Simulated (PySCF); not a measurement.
Electrostatic solvation of a mixed set.

All values: B3LYP/def2-SVPD (PySCF, non-relativistic), each on one gas-phase PBE0-D3(BJ)/def2-SVP geometry that isn't relaxed in the solvent. The solvent is an IEF-PCM continuum (cavity from Bondi-type radii × 1.2). The model holds no explicit solvent molecules, cavitation or dispersion. Spin–orbit coupling is left out although an atom past zinc is present.

Question: Order them by E(solvent) − E(gas) in chloroform (ε = 4.711), most negative first (kcal/mol).
A. `C[C@@H]1C=C[C@]1(C)Br`
B. `[Cl:1][CH:2]([Cl:3])[C:4]1=[CH:5][CH:6]=[CH:7][CH2:8]1` with Cl1–C2–C4–C5 -119°
C. `[C@H]12C[C@H](C[C@H]1Br)C2`

Answer: B (-3.0), A (-2.2), C (-1.9).

```
                    SMILES  charge  ΔE (kcal/mol)  polarisation term (kcal/mol)  HOMO shift (eV)  dipole gas (D)  dipole solvent (D)  atoms  lowest singlet, gas (eV)  lowest singlet, solvent (eV)
          ClC(Cl)C1=CC=CC1       0           -3.0                          -3.3            +0.13            2.20                2.69     14                      4.62                          4.54
     C[C@@H]1C=C[C@]1(C)Br       0           -2.2                          -2.5            +0.02            2.33                3.03     16                      5.47                          5.52
Br[C@@H]1C[C@H]2C[C@@H]1C2       0           -1.9                          -2.2            -0.09            2.41                3.05     16                      6.00                          6.07
```

The polarisation term is half the interaction of the solute with the induced surface charges. Singlets are vertical TDDFT energies (frozen core, non-equilibrium response), the lowest in each medium.

Timing: 6 timed runs behind this (TDDFT B3LYP/def2-SVPD; inputs of 14 to 16 atoms) took 41 s to 3.5 min of wall time each (median 71 s), on one thread of Intel Xeon Platinum 8259CL (where recorded). Some hosts were shared with other jobs.
